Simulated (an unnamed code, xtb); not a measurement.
Molecule: WO3, charge 0, multiplicity 1. SMILES: [O]=[W](=[O])=[O]

Atoms: W1, O2, O3, O4. Bonds: W1-O2, W1-O3, W1-O4.

Optimised bond lengths (Å) and angles (degrees) at several levels: GFN-FF with xtb; GFN1-xTB with xtb; GFN2-xTB with xtb; B3LYP-D3(BJ)/def2-TZVP with the unnamed code. The GFN2-xTB optimisation began from a nearly planar structure and stopped at a planar saddle point (one imaginary frequency, 71i cm⁻¹), so its column is not the minimum at that level.

```
coordinate  GFN-FF  GFN1-xTB  GFN2-xTB  B3LYP-D3(BJ)/def2-TZVP
----------  ------  --------  --------  ----------------------
W1-O2        1.755     1.693     1.731                   1.728
O2-W1-O3     120.0     115.6     120.0                   107.6
```
